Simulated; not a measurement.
**A relaxation, step by step**

C2H8AlN, closed shell, PBE-D4/pcseg-2. Settings:

```yaml
hamiltonian: {xc: pbe, dispersion: d4}
relax: {f_tol: 0.03, max_steps: 60, escape_saddle: false}
```

Start, the saddle point found with PBE0-D4 in triple zeta (not stationary at another level):

```xyz
12
angstrom
Al -1.1571 0.1922 0.8774
N 0.5391 -0.5284 0.2678
C 0.5898 -1.2608 -0.9905
C -0.4482 1.8785 0.5819
H 0.4495 0.7131 0.0412
H -2.4104 -0.7779 0.8684
H 1.2649 -0.8309 0.9053
H -0.0721 -0.7698 -1.7116
H 1.5965 -1.2597 -1.4172
H 0.2546 -2.2962 -0.8869
H -1.0085 2.7559 0.2623
H 0.4019 2.1842 1.2018
```

| step | energy less the last (meV) | largest force component (eV/Å) |
| --- | --- | --- |
| 1 | 601.5 | 0.264 |
| 3 | 587.6 | 0.048 |
| 5 | 586.2 | 0.119 |
| 7 | 581.8 | 0.322 |
| 9 | 562.7 | 0.667 |
| 11 | 493.8 | 1.170 |
| 13 | 337.4 | 1.402 |
| 15 | 84.1 | 0.547 |
| 17 | 43.3 | 0.805 |
| 19 (rejected trial) | 25.5 | 0.333 |
| 21 (rejected trial) | 8.1 | 0.196 |
| 23 | 3.5 | 0.046 |
| 25 | 2.3 | 0.012 |
| 27 | 1.0 | 0.034 |
| 29 (rejected trial) | 3.6 | 0.102 |
| 31 | 0.1 | 0.031 |
| 32 | 0.0 | 0.026 |

Step 9, positions (Å) and forces (eV/Å):

```json
{"atom": "Al1", "x": "-1.168", "y": "0.209", "z": "0.901", "Fx": "0.031", "Fy": "0.116", "Fz": "0.003"}
{"atom": "N2", "x": "0.556", "y": "-0.531", "z": "0.269", "Fx": "-0.099", "Fy": "0.459", "Fz": "-0.120"}
{"atom": "C3", "x": "0.591", "y": "-1.284", "z": "-0.994", "Fx": "0.017", "Fy": "0.070", "Fz": "0.027"}
{"atom": "C4", "x": "-0.466", "y": "1.911", "z": "0.606", "Fx": "-0.203", "Fy": "0.024", "Fz": "0.074"}
{"atom": "H5", "x": "0.486", "y": "0.672", "z": "0.047", "Fx": "0.218", "Fy": "-0.667", "Fz": "-0.026"}
{"atom": "H6", "x": "-2.422", "y": "-0.764", "z": "0.774", "Fx": "-0.005", "Fy": "-0.005", "Fz": "-0.002"}
{"atom": "H7", "x": "1.301", "y": "-0.824", "z": "0.901", "Fx": "0.016", "Fy": "0.031", "Fz": "0.042"}
{"atom": "H8", "x": "-0.085", "y": "-0.795", "z": "-1.711", "Fx": "-0.013", "Fy": "-0.002", "Fz": "-0.013"}
{"atom": "H9", "x": "1.599", "y": "-1.290", "z": "-1.432", "Fx": "0.019", "Fy": "-0.008", "Fz": "-0.024"}
{"atom": "H10", "x": "0.252", "y": "-2.321", "z": "-0.866", "Fx": "-0.008", "Fy": "-0.009", "Fz": "0.017"}
{"atom": "H11", "x": "-1.082", "y": "2.785", "z": "0.357", "Fx": "0.033", "Fy": "-0.010", "Fz": "0.028"}
{"atom": "H12", "x": "0.437", "y": "2.232", "z": "1.148", "Fx": "-0.004", "Fy": "0.001", "Fz": "-0.006"}
```

Last step (32):

Al1  (-1.086, 0.348, 0.806)
N2  (0.656, -0.555, 0.236)
C3  (0.604, -1.268, -1.070)
C4  (-0.785, 2.134, 0.687)
H5  (1.312, 0.232, 0.185)
H6  (-2.099, -0.855, 1.057)
H7  (1.017, -1.184, 0.959)
H8  (0.277, -0.555, -1.838)
H9  (1.578, -1.693, -1.349)
H10  (-0.140, -2.071, -1.004)
H11  (-1.521, 2.910, 0.916)
H12  (0.190, 2.558, 0.414)
(Å)

The run took about 2.4 min on 4 CPU threads of an Intel Xeon (shared host).
